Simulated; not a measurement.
Species: Og34+. Configuration: [Xe] 4f14 5d(3/2: 3, 5/2: 6) 5f(5/2: 6, 7/2: 0) 6s1 (not the ground configuration). All-electron calculation, Dirac Kohn-Sham, BLYP, spin-unpolarised, spherical densities, finite nucleus; Fermi nuclear charge, rms radius 6.14 fm (estimated from 0.836 A^(1/3) + 0.57 fm). Program: a radial shooting solver on a logarithmic mesh with Libxc functionals.

Normalised radial functions P(r) = r R(r) (large component), r in bohr:

| r | 5p1/2 | 5p3/2 | 5f7/2 |
|---|---|---|---|
| 0.0006419 | 0.1101 | 0.0044 | 0.0000 |
| 0.0009576 | 0.1442 | 0.0088 | 0.0000 |
| 0.00144 | 0.1892 | 0.0179 | 0.0000 |
| 0.002165 | 0.2487 | 0.0358 | 0.0000 |
| 0.003256 | 0.3269 | 0.0698 | 0.0000 |
| 0.004858 | 0.4236 | 0.1299 | 0.0001 |
| 0.007306 | 0.5340 | 0.2319 | 0.0003 |
| 0.01099 | 0.6195 | 0.3797 | 0.0012 |
| 0.01639 | 0.5933 | 0.5351 | 0.0049 |
| 0.02465 | 0.3185 | 0.5819 | 0.0195 |
| 0.03706 | -0.2651 | 0.3036 | 0.0693 |
| 0.05574 | -0.8139 | -0.3571 | 0.2114 |
| 0.08315 | -0.5120 | -0.7932 | 0.5088 |
| 0.125 | 0.7619 | -0.0550 | 0.8953 |
| 0.188 | 0.9666 | 1.0746 | 0.8722 |
| 0.2805 | -0.9417 | 0.1422 | -0.0941 |
| 0.4218 | -1.8862 | -1.6685 | -1.3740 |
| 0.6344 | -0.7563 | -1.2142 | -1.3706 |
| 0.954 | -0.0714 | -0.2035 | -0.4438 |
| 1.423 | -0.0011 | -0.0063 | -0.0375 |
| 2.14 | 0.0000 | 0.0000 | -0.0004 |

5p1/2: eigenvalue -1833.5 eV, 3 radial nodes at r = 0.0314, 0.0994, 0.236 bohr, <r> = 0.402 bohr, 90 % of the charge inside 0.568 bohr. 5p3/2: eigenvalue -1497.7 eV, 3 radial nodes at r = 0.0456, 0.127, 0.288 bohr, <r> = 0.479 bohr, 90 % of the charge inside 0.672 bohr. 5f7/2 (empty): eigenvalue -1025.9 eV, 1 radial node at r = 0.273 bohr, <r> = 0.537 bohr, 90 % of the charge inside 0.777 bohr.

Run time: the run behind this took 0.12 s on one thread (processor not recorded).
